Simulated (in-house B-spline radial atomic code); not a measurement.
Whole-atom quantities along the 70-electron series, configuration [Xe] 4f14 5d2. Computed with a radial B-spline atomic code at the basis-set limit: non-relativistic Hartree-Fock, average of the configuration, point nuclei.

This level leaves out relativity, spin-orbit splitting included, which matters for heavy ions.

| ion | Z | E/Z² (Eh) | Σ<r²> (bohr²) | n(0)/Z³ (bohr⁻³) | Lamb diamagnetic shielding (ppm) | repulsion over attraction |
| --- | --- | --- | --- | --- | --- | --- |
| Hf2+ | 72 | -2.7625 | 40.664 | 0.71493 | 8402.03 | 0.1596 |
| Ta3+ | 73 | -2.7769 | 35.637 | 0.71532 | 8554.9 | 0.15878 |
| W4+ | 74 | -2.7912 | 32.012 | 0.71571 | 8707.18 | 0.15787 |
| Re5+ | 75 | -2.8052 | 29.154 | 0.7161 | 8859.04 | 0.1569 |
| Os6+ | 76 | -2.819 | 26.797 | 0.71648 | 9010.57 | 0.15589 |
| Ir7+ | 77 | -2.8326 | 24.799 | 0.71685 | 9161.85 | 0.15485 |
| Pt8+ | 78 | -2.846 | 23.074 | 0.71722 | 9312.91 | 0.15379 |
| Au9+ | 79 | -2.8591 | 21.564 | 0.71758 | 9463.79 | 0.1527 |
| Hg10+ | 80 | -2.8721 | 20.227 | 0.71793 | 9614.51 | 0.15161 |
| Tl11+ | 81 | -2.8848 | 19.033 | 0.71828 | 9765.1 | 0.1505 |
| Pb12+ | 82 | -2.8973 | 17.96 | 0.71863 | 9915.57 | 0.14939 |
| Bi13+ | 83 | -2.9096 | 16.988 | 0.71896 | 10065.9 | 0.14827 |
| Po14+ | 84 | -2.9217 | 16.105 | 0.7193 | 10216.2 | 0.14716 |
| At15+ | 85 | -2.9336 | 15.297 | 0.71962 | 10366.4 | 0.14604 |
| Rn16+ | 86 | -2.9453 | 14.557 | 0.71994 | 10516.5 | 0.14493 |
| Fr17+ | 87 | -2.9568 | 13.874 | 0.72026 | 10666.6 | 0.14382 |
| Ra18+ | 88 | -2.9682 | 13.244 | 0.72057 | 10816.6 | 0.14272 |
| Ac19+ | 89 | -2.9793 | 12.66 | 0.72088 | 10966.5 | 0.14162 |
| Th20+ | 90 | -2.9903 | 12.118 | 0.72118 | 11116.4 | 0.14053 |
| Pa21+ | 91 | -3.001 | 11.612 | 0.72147 | 11266.2 | 0.13945 |
| U22+ | 92 | -3.0116 | 11.14 | 0.72176 | 11416 | 0.13838 |

Question: With what power of Z does the column «Σ<r²> (bohr²)» change over this range?

Answer: A fit of the logarithm of its size against log Z from Z = 72 to 92 has slope -5.03. Unscreened non-relativistic hydrogenic orbitals would give -2.

Time and hardware: 21 timed runs behind this took 0.07 to 0.18 s of wall time each (median 0.12 s), on one thread (processor not recorded).
